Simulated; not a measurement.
Relaxation path of WOCl4 (start shape: pentagonal planar). Level of theory: PBE0/def2-TZVP with def2 ECPs, restricted.

```xyz
6

W      0.0963     0.0000     0.0000
O      2.1128     0.0000     0.0000
Cl     0.8980     2.4674     0.0000
Cl    -2.0026     1.5249     0.0000
Cl    -2.0026    -1.5249     0.0000
Cl     0.8980    -2.4674     0.0000
```
Charge 0, spin multiplicity 1.

Energy above the end point at the optimiser's evaluations (trial steps that it rejected included):

(evaluation, kcal/mol): (1, 110.27); (3, 53.34); (5, 48.46); (7, 44.59); (9, 25.89); (11, 7.31); (12, 2.78); (14, 0.46); (16, 0.10); (18, 0.01); (20, 0.00); (22, 0.00)

Distances along the way (Å):

```
evaluation  Cl5–Cl6  W1–Cl4  W1–Cl5  Cl4–Cl5
----------  -------  ------  ------  -------
1              3.05    2.59    2.59     3.05
5              2.69    2.50    2.50     2.56
9              2.71    3.26    2.65     1.98
13             3.04    4.46    3.21     1.98
17             3.74    5.17    4.08     1.98
22             3.71    5.14    4.08     1.98
```

Outcome: it ends as a complex of Cl2OW + Cl2 (closest contact Cl5···Cl6 3.7 Å); very flat minimum (lowest mode 9i cm⁻¹; its symmetry is not resolved) (Cs). Spin–orbit coupling is left out, which matters for heavy atoms. The multiplicity was held at 1; other spin states were not compared, and one may lie lower. Distances between the pieces and their soft modes are only loosely converged. Another start of this set ends 100.3 kcal/mol lower at this level (square pyramidal, O at the apex, trans Cl/Cl, Cl/Cl; C4v).
